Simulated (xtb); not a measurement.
xtb input (GFN2-xTB):

```bash
xtb mol.xyz --gfn 2 --sp --chrg 0 --uhf 0
```
mol.xyz:
```
4

Be    -0.46050688     0.43378722     0.14030221
Br     0.94825636    -0.85340450    -0.31289798
S     -1.81264703     1.70192994     0.55559656
H     -2.34459255     0.90312952     1.50067542
```

End of the output:

```
         :::::::::::::::::::::::::::::::::::::::::::::::::::::
         ::                     SUMMARY                     ::
         :::::::::::::::::::::::::::::::::::::::::::::::::::::
         :: total energy              -8.604556172886 Eh    ::
         :: gradient norm              0.019032095388 Eh/a0 ::
         :: HOMO-LUMO gap              4.739126704091 eV    ::
         ::.................................................::
         :: SCC energy                -8.639445279867 Eh    ::
         :: -> isotropic ES           -0.028315504821 Eh    ::
         :: -> anisotropic ES          0.000559149647 Eh    ::
         :: -> anisotropic XC         -0.006573291384 Eh    ::
         :: -> dispersion             -0.001708121077 Eh    ::
         :: repulsion energy           0.034889106981 Eh    ::
         :: add. restraining           0.000000000000 Eh    ::
         :: total charge              -0.000000000000 e     ::
         :::::::::::::::::::::::::::::::::::::::::::::::::::::

           -------------------------------------------------
          |                Property Printout                |
           -------------------------------------------------

    * Orbital Energies and Occupations

         #    Occupation            Energy/Eh            Energy/eV
      -------------------------------------------------------------
         1        2.0000           -0.8577187             -23.3397
         2        2.0000           -0.7325535             -19.9338
         3        2.0000           -0.5206874             -14.1686
         4        2.0000           -0.4760930             -12.9551
         5        2.0000           -0.4578829             -12.4596
         6        2.0000           -0.4540802             -12.3562
         7        2.0000           -0.4406666             -11.9911
         8        2.0000           -0.4178537             -11.3704 (HOMO)
         9                         -0.2436940              -6.6312 (LUMO)
        10                         -0.2303654              -6.2686
        11                         -0.1846513              -5.0246
        12                         -0.1140894              -3.1045
        13                         -0.0419349              -1.1411
        14                         -0.0266958              -0.7264
        15                         -0.0213672              -0.5814
        16                         -0.0161070              -0.4383
        17                          0.0139904               0.3807
        18                          0.0139915               0.3807
        19                          0.0676921               1.8420
       ...                                ...                  ...
        23                          1.5128697              41.1673
      -------------------------------------------------------------
                  HL-Gap            0.1741597 Eh            4.7391 eV
             Fermi-level           -0.3307738 Eh           -9.0008 eV

     #   Z          covCN         q      C6AA      α(0)
     1   4 Be       1.628     0.611    13.687     8.743
     2  35 Br       0.790    -0.304   193.163    22.408
     3  16 S        1.760    -0.476   162.359    21.447
     4   1 H        0.922     0.168     1.276     1.767

 Mol. C6AA /au·bohr⁶  :        968.261776
 Mol. C8AA /au·bohr⁸  :      51048.576523
 Mol. α(0) /au        :         54.364293

Wiberg/Mayer (AO) data.
largest (>0.10) Wiberg bond orders for each atom

 ---------------------------------------------------------------------------
     #   Z sym  total        # sym  WBO       # sym  WBO       # sym  WBO
 ---------------------------------------------------------------------------
     1   4 Be   2.249 --     2 Br   1.147     3 S    1.058
     2  35 Br   1.201 --     1 Be   1.147
     3  16 S    2.029 --     1 Be   1.058     4 H    0.923
     4   1 H    0.972 --     3 S    0.923
 ---------------------------------------------------------------------------

Topologies differ in total number of bonds
Writing topology from bond orders to xtbtopo.mol

molecular dipole:
                 x           y           z       tot (Debye)
 q only:       -0.190      -0.253       0.319
   full:       -0.757       0.204       0.537       2.416
molecular quadrupole (traceless):
                xx          xy          yy          xz          yz          zz
 q only:       -0.773       6.620      -3.795      -0.329      -1.426       4.568
  q+dip:       -1.802      10.522      -5.262       0.268      -2.529       7.063
   full:       -1.802      10.384      -5.235      -0.425      -2.961       7.037

           -------------------------------------------------
          | TOTAL ENERGY               -8.604556172886 Eh   |
          | GRADIENT NORM               0.019032095388 Eh/α |
          | HOMO-LUMO GAP               4.739126704091 eV   |
           -------------------------------------------------

------------------------------------------------------------------------
------------------------------------------------------------------------
 total:
 SCF:
Note: The following floating-point exceptions are signalling: IEEE_UNDERFLOW_FLAG IEEE_DENORMAL
normal termination of xtb
```
